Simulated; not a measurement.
Input (CCSD(T,core; 1s of Na to Cl frozen)/cc-pwCVTZ): A basis named .json is the Basis Set Exchange file of that set.

Input:
```yaml
crystal:
  periodic: [false, false, false]
  atoms:
    - {symbol: N, position_ang: [1.07238702, -0.44618538, -0.28071827]}
    - {symbol: Si, position_ang: [-0.43296683, 0.14426791, 0.08398509]}
    - {symbol: H, position_ang: [1.84356810, 0.03667354, 0.17499523]}
    - {symbol: H, position_ang: [-0.96645901, 0.12121007, 1.52536090]}
    - {symbol: H, position_ang: [-1.49683899, -0.64256067, -0.64344776]}
    - {symbol: H, position_ang: [-0.82544356, 1.58822401, -0.26767180]}
basis:
  gaussian:
    orbitals: cc-pwCVTZ.json
total_charge: -1
magnetization: {spin_polarized: false}
correlation: {method: ccsd_t, frozen_orbitals: {H: 0, N: 0, Si: 1}}
```

Output:

```
WARN dft: RAYON_NUM_THREADS=1 ignored (pool sized by the plan → 1); use --threads N
Functional definition: HF
integrals: 0.41 GiB planned
891 factors; integrals over basis functions are off by at most 1.3e-3 eV
mean field: 0.40 GiB planned
mean field evaluation 1: about -9406.1799 eV, gradient 2.1e1 eV
mean field evaluation 2: about -9406.1818 eV, gradient 2.1e1 eV
mean field evaluation 4: about -9407.4972 eV, gradient 3.3e0 eV
mean field evaluation 8: about -9407.5343 eV, gradient 2.0e-1 eV
mean field evaluation 16: about -9407.5299 eV, gradient 6.2e-1 eV
mean field -9407.53472656 eV, -345.7205245450 hartree, gradient 9.4e-6 eV, S^2 0.000000; 0 other end points of the search recorded, 0 dependent functions left out
1 core orbitals not correlated
reference -9407.53472656 eV, -345.7205245450 hartree; 12, 12 occupied and 145, 145 virtual orbitals, 891 factors
second order -18.36890980 eV of doubles, -0.00000000 eV of singles
coupled cluster: 0.88 GiB planned
cycle   1  -18.67841593 eV  change   -3.1e-1 eV  update   8.5e-2
cycle   2  -19.02571361 eV  change   -3.5e-1 eV  update   2.6e-2
cycle   3  -19.10791035 eV  change   -8.2e-2 eV  update   1.4e-2
cycle   4  -19.09764033 eV  change    1.0e-2 eV  update   3.4e-3
cycle   5  -19.09678971 eV  change    8.5e-4 eV  update   1.8e-3
cycle   6  -19.09733779 eV  change   -5.5e-4 eV  update   4.8e-4
cycle   7  -19.09718605 eV  change    1.5e-4 eV  update   1.8e-4
cycle   8  -19.09717055 eV  change    1.5e-5 eV  update   7.3e-5
cycle   9  -19.09718001 eV  change   -9.5e-6 eV  update   2.5e-5
perturbative correction -0.51731957 eV, -0.0190111434 hartree
Total energy: -9427.14922614 eV, -346.4413441092 hartree
```
